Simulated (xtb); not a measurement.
C4H2ClF3, SMILES FC(F)(F)C=C=CCl. All values are semi-empirical tight-binding results from xtb (GFN2-xTB unless named), good for trends rather than for accurate numbers. Coordinates come from a GFN2-xTB optimisation.

```
Item                                           Result
--------------------------------------  -------------
orbital gap                                   4.05 eV
dipole moment                                  3.06 D
zero-point energy                       31.1 kcal/mol
G − E(el) at 298.15 K (modified RRHO)    9.6 kcal/mol
static polarisability (D4 model)           64.4 bohr³
solvation energy, GFN2-xTB/ALPB(water)  -2.9 kcal/mol
solvation energy, GFN2-xTB/ALPB(chcl3)  -5.5 kcal/mol
```
